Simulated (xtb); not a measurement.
xtb input:

```bash
xtb mol.xyz --gfn 1 --opt tight --chrg 0 --uhf 0
```
mol.xyz:
```
11

C     -2.04635261    -0.18638224    -0.14124366
C     -0.57560071    -0.19322420    -0.13765363
C      0.48569593     0.46242764     0.32437271
F      0.69718914     1.54240827     1.07669341
C      1.40487656    -0.51057577    -0.34712781
O      0.17723582    -1.17844071    -0.81859252
H     -2.41701465     0.65572592     0.44233359
H     -2.42951573    -0.10350903    -1.16126844
H     -2.43774476    -1.11176271     0.28842559
H      1.99418228    -0.14985129    -1.18984950
H      1.98578904    -1.17822429     0.28877263
```

Predict the final energy.

-20.93601 Eh (GFN1-xTB).
